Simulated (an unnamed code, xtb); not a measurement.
One start relaxed at several levels (xtb for GFN2-xTB, else the unnamed code in def2-TZVP; correlated levels with the program's default frozen cores; the unnamed code runs restricted): CH5NSi2, drawn as [SiH3]C1=N[SiH2]1.

```xyz
9

Si    -0.2269     1.2950    -0.7834
N      1.5493    -0.6523     0.8746
Si     0.1683    -1.5930     0.9267
C      0.4585    -0.0974     0.2065
H     -0.1340     2.5391    -0.0056
H      0.5424     1.4335    -2.0287
H     -1.6351     1.0182    -1.1031
H     -0.7324    -1.3652     2.0663
H      0.0099    -2.5780    -0.1533
```
Charge 0, spin multiplicity 1.

MP2 started from a stationary point reached with PBE0-D3(BJ)/def2-TZVP. The start has about Cs symmetry, which a relaxation tends to keep; saddle points are then followed down their imaginary modes, and whether a run stops on one can hang on numerical noise. Bonds are judged by distance (1.2 times the sum of covalent radii, 1.32 for bridging hydrogen, 1.5 where pieces are held stiffly; atoms across a flat four-ring of two O, N, S or halogen bridges, and doubly bridged s-block atoms, are not joined).

```
level              first stationary point  lowering from it (kcal/mol)  final structure  point group  C–N bonds (Å)  C–Si bonds (Å)  N–Si bonds (Å)  lowest mode (cm⁻¹)  rough cost (core-s, shared machine)
-----------  ----------------------------  ---------------------------  ---------------  -----------  -------------  --------------  --------------  ------------------  -----------------------------------
GFN2-xTB     first-order saddle, 90i cm⁻¹                          0.7       same bonds           Cs          1.290  1.849 to 1.873           1.781                  86                                    -
PBE0-D3(BJ)  first-order saddle, 95i cm⁻¹                          0.9       same bonds           Cs          1.278  1.800 to 1.874           1.796                  98                                  500
MP2          first-order saddle, 88i cm⁻¹                          0.8       same bonds           Cs              ?               ?               ?                  93      1000 (from a pre-relaxed start)
```

Task: Estimate the withheld MP2 entries.

Result: 
- MP2, C–N bonds (Å): 1.300
- MP2, C–Si bonds (Å): 1.807 to 1.878
- MP2, N–Si bonds (Å): 1.812

GFN2-xTB: Another start of this set ends 50.4 kcal/mol lower at this level (bonds 3 C–H, 1 C–Si, 2 H–Si, 2 N–Si; Cs).
PBE0-D3(BJ): Another start of this set ends 56.7 kcal/mol lower at this level (bonds 3 C–H, 1 C–Si, 2 H–Si, 2 N–Si; Cs).
MP2: Another start of this set ends 61.9 kcal/mol lower at this level (bonds 3 C–H, 1 C–Si, 2 H–Si, 2 N–Si; Cs).
